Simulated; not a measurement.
Species: Mo II. Configuration: [Kr] 4d5. Method: Dirac Kohn-Sham, PBE, spin-unpolarised, spherical densities, point nucleus; open shells fill j = l - 1/2 first; computed with a radial shooting solver on a logarithmic mesh with Libxc functionals.

Normalised radial functions P(r) = r R(r) (large component), r in bohr:

```
   r/bohr * 4p3/2, o 4d5/2 (the largest magnitude, 1, reaches the edge; | marks zero, & curves that meet)
 0.002383                             &
 0.003128                             &
 0.004138                             &
 0.005432                             &
  0.00713                             &
 0.009433                             o*
  0.01238                             o*
  0.01625                             o *
   0.0215                             o  *
  0.02823                             o   *
  0.03705                             o    *
  0.04902                             |o     *
  0.06434                             |o       *
  0.08446                             | o      *
   0.1117                             |   o  *
   0.1467                             | *   o
   0.1925                        *    |       o
   0.2547                 *           |        o
   0.3344               *             |       o
   0.4424                     *       |   o
   0.5807                          o  |    *
   0.7622                  o          |                  *
    1.009            o                |                          *
    1.324         o                   |                        *
    1.738          o                  |               *
    2.299              o              |       *
    3.018                   o         |  *
    3.961                       o     |*
    5.241                           o *
    6.879                            o*
```

4p3/2: eigenvalue -44.386 eV, 2 radial nodes at r = 0.162, 0.528 bohr, <r> = 1.25 bohr, 90 % of the charge inside 1.86 bohr. 4d5/2: eigenvalue -10.260 eV, 1 radial node at r = 0.529 bohr, <r> = 1.91 bohr, 90 % of the charge inside 3.10 bohr.

The run behind this took 0.13 s of wall time on one thread (processor not recorded).
